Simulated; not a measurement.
Program: an electronic-structure code.

Input file:

```yaml
crystal:
  periodic: [false, false, false]
  atoms:
    - { symbol: Zn, position_ang: [0.059624, 0.00624, 0.430943] }
    - { symbol: Cl, position_ang: [1.241107, 0.650458, 2.124437] }
    - { symbol: O, position_ang: [-0.343114, -0.507547, -1.268432] }
    - { symbol: H, position_ang: [0.235047, -0.454116, -2.009306] }
    - { symbol: O, position_ang: [-1.992758, -0.488207, 0.737998] }
    - { symbol: H, position_ang: [-2.145239, -0.810309, -0.14797] }
    - { symbol: H, position_ang: [-2.538966, -0.953021, 1.35393] }
basis:
  gaussian: { orbitals: def2-SVP }
hamiltonian:
  xc: hf
neb:
  order_check: false
  images: 9
  f_tol: 0.03
  max_iterations: 3
  final_atoms:
    - { symbol: Zn, position_ang: [-0.85638094, -0.48010046, -0.51767724] }
    - { symbol: Cl, position_ang: [0.22662456, 0.19926118, 2.16033691] }
    - { symbol: O, position_ang: [0.22582245, -0.38993781, -1.92719355] }
    - { symbol: H, position_ang: [1.13366471, -0.1517898, -1.83417501] }
    - { symbol: O, position_ang: [-2.15230556, -0.65205232, 0.7355766] }
    - { symbol: H, position_ang: [-3.04241536, -0.92174346, 0.58028654] }
    - { symbol: H, position_ang: [-1.01930886, -0.16013931, 2.02444573] }
  initial_path: idpp
  relax_end_points: true
```

Launched with:

```bash
$ dft run input.yaml --threads 1 --pin off --max-ram 2048MiB --backend cpu --events-out ev --progress --plain --runs-dir out
```

Problem. What happens when this is run?

Solution. The input was rejected before any iteration.

```
Error: invalid value for `basis.gaussian`: such a run doesn't read neb.relax_end_points; remove what it names
```

The run behind this (7 atoms in its input) lasted 0.02 s of wall time on one thread of Arm Neoverse V2. The host was shared with other jobs. The program was a development build.
